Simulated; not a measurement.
# Which is lower?

The two ends of one reaction step of CH$_{10}$FNSi, closed shell (PBE0-D4/def2-TZVP).

A:

```
14
angstrom
Si -1.3145 0.9297 -0.3738
H 0.7461 -2.6060 -1.2101
H -1.7754 -0.4767 -0.2845
H -2.3720 1.7515 -1.0204
C 0.3041 1.0971 -1.2531
H 0.2964 -0.0303 2.1236
F -1.1814 1.4907 1.1325
H 0.7295 -2.1411 -0.6230
N 0.7334 -0.8440 1.7060
H 1.0605 0.4949 -0.7467
H 0.2081 0.7411 -2.2828
H 0.6311 2.1389 -1.2828
H 1.6846 -0.8878 2.0505
H 0.2496 -1.6583 2.0646
```

B:

```
14
angstrom
Si -0.9187 -0.2018 -1.2706
H 0.0104 -1.3398 -1.0010
H -1.8406 -0.6421 -2.3541
H -1.7338 -0.0065 -0.0383
C 0.0178 1.3410 -1.7276
H 1.0344 0.2889 1.6662
F 1.3533 1.1389 1.3273
H 0.1994 -1.6652 1.3184
N 0.4658 -1.1426 2.1454
H 0.6246 1.1771 -2.6207
H -0.6715 2.1641 -1.9289
H 0.6714 1.6235 -0.8995
H 1.1459 -1.6911 2.6574
H -0.3582 -1.0448 2.7260
```

Program: an electronic-structure code. Basis: def2-TZVPP. Cores are frozen in the correlated methods. B3LYP uses VWN-RPA correlation.

Problem. Which structure is lower at CCSD(T), and by how much? (Judge from chemistry; the value comes from the calculation.)

Solution. The calculation gives: A, by 0.698 eV (electronic energy, against the other). By their contacts, A is a complex of CH₅FSi ([CH3][SiH2][F]) + NH₃ + H₂ and B is a complex of CH₆Si ([CH3][SiH3]) + NH₃ + HF.

All methods give the same order:

```csv
method,E(B) − E(A) (eV)
SPW92,0.363
PBE-D4,0.534
BLYP-D4,0.680
r2SCAN-D4,0.694
B97M-V,0.755
PBE0-D4,0.562
B3LYP-D4,0.686
r2SCAN0-D4,0.680
BHLYP-D4,0.736
CAM-B3LYP-D4,0.683
wB97X-V,0.692
wB97M-V,0.724
B2PLYP,0.702
PBE-QIDH,0.634
RPA on PBE,0.718
HF,0.854
MP2,0.732
CCSD,0.711
CCSD(T),0.698
```

The T1 diagnostic stays at or below 0.010.

Labels in which every atom is bracketed show which atoms are joined, not bond orders.

For scale, one of the runs: CCSD(T)/def2-TZVPP, 275 basis functions, launched by `dft run in.yaml --threads 8 --pin off --events-out ev --progress --plain --max-ram 19148MiB`. Hardware: 8 CPU threads of an Arm Neoverse V2, shared host. Wall time 110 s; peak host memory 7.6 GiB.
